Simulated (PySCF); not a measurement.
# Relaxation of singlet [AtO3]-

All numbers come from PBE0 in PySCF with At def2-SVPD with ECP60, O def2-SVPD; scalar-relativistic core potentials, no spin–orbit coupling; density-fitted integrals. A (50,194) grid was used.

A start displaced from a saddle point along its imaginary mode, of C3v symmetry, held to at least that symmetry:

```xyz
4
charge -1 multiplicity 1, angstrom
At    0.0000    0.0000    0.0274
O     2.0162    0.0000   -0.1200
O    -1.0081    1.7461   -0.1200
O    -1.0081   -1.7461   -0.1200
```

Optimiser trace:
```tsv
step	E − E(last) (kJ/mol)	largest gradient (Eh/bohr)
0	121.00	0.05524
1	51.62	0.02822
2	16.25	0.03664
3	0.25	0.00216
4	0.00	0.00035
5	0.00	0.00007
```

It ends at C3v with At–O 1.963 Å (×3); O–At–O 107.4° (×3) (after a last refinement on a finer grid). A frequency run shows a minimum. Other isomers or separated fragments may lie lower.

Final geometry:
```xyz
4
charge -1 multiplicity 1, angstrom
At    0.0000    0.0000    0.1346
O     1.8262    0.0000   -0.5842
O    -0.9131    1.5815   -0.5842
O    -0.9131   -1.5815   -0.5842
```

With an element this heavy the missing spin–orbit coupling can shift these numbers.

The relaxation took roughly 30 core-seconds on a shared host.
